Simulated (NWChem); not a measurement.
```json
[
 {"": "A", "SMILES": "F[S](F)F", "formula": "SF3, doublet", "geometry optimised at": "PBE0/def2-SVP, spin-unrestricted"},
 {"": "B", "SMILES": "[F][Ge]([F])[F]", "formula": "GeF3, doublet", "geometry optimised at": "PBE0/def2-SVP, spin-unrestricted"},
 {"": "C", "SMILES": "F[Si](F)F", "formula": "SiF3, doublet", "geometry optimised at": "PBE0/def2-SVP, spin-unrestricted"},
 {"": "D", "SMILES": "N[C]=S", "formula": "CH2NS, doublet", "geometry optimised at": "PBE0/def2-SVP, spin-unrestricted"}
]
```

Question: Rank by dipole moment, lowest first, as NWChem gives it at B3LYP/6-31G*. Flexible species stand in one conformer each, which need not be the lowest.

Answer: A (0.81 D), C (1.33 D), B (1.94 D), D (4.01 D)
